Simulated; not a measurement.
Input (BHLYP/def2-TZVPD):

Input:
```yaml
crystal:
  periodic: [false, false, false]
  atoms:
    - {symbol: Li, position_ang: [-0.00000000, -0.00000000, -1.22408035]}
    - {symbol: O, position_ang: [0.00000000, 0.00000000, 0.45903013]}
basis:
  gaussian:
    orbitals: def2-TZVPD
hamiltonian:
  xc: {name: BHLYP}
magnetization: {spin_polarized: true, initial_magnetization: 1}
output: {forces: true}
```

End of the output:

```
integrals: 0.01 GiB planned
372 factors; their error is unknown
mean field: 0.12 GiB planned
mean field evaluation 1: about -2247.2141 eV, gradient 2.7e1 eV
mean field evaluation 2: about -2244.9131 eV, gradient 3.6e1 eV
mean field evaluation 4: about -2249.9633 eV, gradient 1.6e-1 eV
mean field evaluation 8: about -2249.9799 eV, gradient 5.0e-3 eV
mean field evaluation 16: about -2249.9799 eV, gradient 4.2e-5 eV
mean field -2249.97985792 eV, -82.6852346874 hartree, gradient 4.2e-6 eV, S^2 0.754653; 1 other end points of the search recorded, 0 dependent functions left out
the calculation of the forces begins
reference -2249.97998921 eV, -82.6852395122 hartree; 6, 5 occupied and 51, 52 virtual orbitals, 372 factors
Total energy: -2249.97998921 eV, -82.6852395122 hartree
Atom 0 at    -0.000000    -0.000000    -1.224080 Å, force     0.000000    -0.000000     0.123625 eV/Å
Atom 1 at     0.000000     0.000000     0.459030 Å, force    -0.000000     0.000000    -0.123625 eV/Å
Dipole moment:     0.000000     0.000000    -1.383314 e Å
```
